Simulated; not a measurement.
Species: H₂O₂Si, SMILES `O[Si]O` (charge 0, multiplicity 1).

**Question.** Give a relaxed geometry from PBE0-D3(BJ)/def2-TZVP.

**Answer.** This is not unique; one that fits is the end point of this relaxation (other conformers can exist; outside a Z-matrix the atoms follow the SMILES, hydrogens last).
Bonds (Å): O1–Si2 1.652, O1–H4 0.961, Si2–O3 1.652, O3–H5 0.961. Angles (°): Si2–O1–H4 123.9, O1–Si2–O3 105.9, Si2–O3–H5 123.9. This is the planar syn,syn conformer: both hydrogens point inward, each O–H bond cis to the other Si–O bond.
